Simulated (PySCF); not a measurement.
## NMR data sheet: C4H9NOSi2

- Formula: C4H9NOSi2
- SMILES: C[SiH2]/C=C(\C#N)O[SiH3]
- InChI: InChI=1S/C4H9NOSi2/c1-8-3-4(2-5)6-7/h3H,8H2,1,7H3/b4-3+
- Point group of the computed structure: C1
- Degrees of unsaturation: 3
- Carbon signals: 4
- Proton signals: 4

Atoms are numbered as in `[CH3:1][SiH2:2]/[CH:3]=[C:4](\[C:5]#[N:6])[O:7][SiH3:8]`. Each H is labelled by its parent atom.

PySCF 2.14 calculation with GFN2-xTB structure and PBE0/pcSseg-1 with gauge-including orbitals; no relativistic terms, a single conformation, one averaged value for each set of equivalent atoms, no solvent.

Referencing at the same level of theory: TMS for $^{1}$H and $^{13}$C and $^{29}$Si; NH3 for $^{15}$N; $^{17}$O vs H2O.

```tsv
carbon	δC, type	δH (multiplicity)	HMBC from (2–3 bonds)	span of the C tensor (ppm)
C1	-6.6, CH3	0.37 (t)	H(C3), H(Si2)	15
C3	128.6, CH	6.28 (t)	H(Si2), H(C1)	216
C4	143.3, C	–	H(C3), H(Si8), H(Si2)	171
C5	119.1, C	–	H(C3)	337
```

Other nuclei:
| atoms | nucleus | environment | δ (ppm) | σ (ppm) |
| --- | --- | --- | --- | --- |
| H(Si8) | $^{1}$H | hydrogen on a silicon bonded to O | 5.04 | 26.68 |
| H(Si2) | $^{1}$H | hydrogen on a silicon bonded to 2 C | 4.50 | 27.21 |
| Si8 | $^{29}$Si | silicon bonded to O, 3 H | -36.5 | 385.7 |
| Si2 | $^{29}$Si | silicon bonded to 2 C, 2 H | -53.5 | 402.7 |
| N6 | $^{15}$N | nitrile nitrogen | 323.0 | -55.3 |
| O7 | $^{17}$O | oxygen bonded to C, Si | 113.8 | 222.3 |

1. Carbon types of the structure: 2 × C, 1 × CH, 1 × CH3, leaving 5 H on heteroatoms.
2. δC 143.3: alkene carbon bearing oxygen; an sp2 carbon further deshielded by the attached heteroatom.
3. δC 128.6: β carbon of an enol-ether or enamine type C=C.
4. δC 119.1: nitrile carbon; typical of a nitrile.
5. δH 6.28: hydrogen on a β carbon of an enol-ether or enamine type C=C; a vinylic proton, deshielded by the sp2 carbon and the C=C anisotropy.
6. δH 0.37: hydrogen on a methyl carbon bonded to Si; an electropositive neighbour shields it, as in TMS itself.

Shifts are as computed. Against solution values, carbons near 30 ppm lie about +3 ppm off and those near 130 ppm about +5 ppm. Of 1309 compounds with measured shifts, 239 miss one by over three times the rms of a fit or turn the order of signals round; such compounds aren't used in these exercises. Experimental scales use liquid or dissolved standards, which lie at an offset from isolated NH3 (liquid NH3: subtract about 20 ppm) and H2O (liquid H2O: subtract about 36 ppm). Unscaled 15N shifts of sp2 nitrogen come out 20 to 40 ppm too high even then. Multiplicities follow the n + 1 count of equivalent neighbours, as no J values were calculated; m marks all less simple cases, F and P coupling included.

Time and hardware: the PBE0/pcSseg-1 NMR shielding run behind this (17 atoms in its input) needed 65 s of wall time on one thread of Arm Neoverse N1, with a peak memory of 0.85 GiB. The host was shared with other jobs.
